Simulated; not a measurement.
The numbers below are computed, except where a source is named.
Correlation energies from several functionals, in hartree. Species: At2+ [Hg] 6p3; Bi [Hg] 6p3; Ne3+ [He] 2s2 2p3. Level of theory: non-relativistic Kohn-Sham, r2SCAN, spin-polarised, spherical densities, point nucleus; meta-GGA in the generalised Kohn-Sham scheme (a radial shooting solver on a logarithmic mesh with Libxc functionals). Every spin shell is full or empty, so the densities are truly spherical. Functionals are evaluated on that one density, not self-consistently.

| functional | At2+ | Bi | Ne3+ |
|---|---|---|---|
| PW92 | -8.7633 | -8.6281 | -0.51027 |
| Chachiyo | -8.6689 | -8.5336 | -0.49353 |
| PBEsol | -5.7788 | -5.6986 | -0.24136 |
| P86 | -5.8049 | -5.7241 | -0.22271 |
| PW91 | -5.5439 | -5.4625 | -0.22551 |
| TPSS | -5.1622 | -5.0894 | -0.20489 |
| SCAN | -5.1891 | -5.1196 | -0.20098 |
| r2SCAN | -5.2075 | -5.1371 | -0.20244 |
| Tao-Mo | -5.0526 | -4.9783 | -0.17287 |

Time and hardware: 3 timed runs behind this needed 0.15 to 0.48 s of wall time each, on one thread (processor not recorded).
